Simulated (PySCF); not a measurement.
All values below come from B3LYP-D3(BJ)/def2-TZVP in PySCF. Isolated molecules, 0 K electronic values unless said otherwise. One relaxed conformer stands for a flexible species; it need not be the lowest. B3LYP has the VWN-RPA correlation part, as in Gaussian. Excitations are Tamm–Dancoff values on a coarser integration grid. The basis has no diffuse functions, so Rydberg states are missing or too high.

Reference species (SMILES): `NC1CC1` (neutral, multiplicity 1).

```
Property               Value
-------------------  -------
S1 excitation (TDA)  6.43 eV
T1 excitation (TDA)  6.08 eV
```

Changed species: `CSC1CC1` (C–S–C–C torsion 76°) (X = methylthio; the reference has X = amino).

Predict the effect on the S1 excitation (TDA) and T1 excitation (TDA).

the S1 excitation (TDA) falls by 1.01 eV, to 5.42 eV; the T1 excitation (TDA) drops by 1.15 eV, to 4.93 eV.
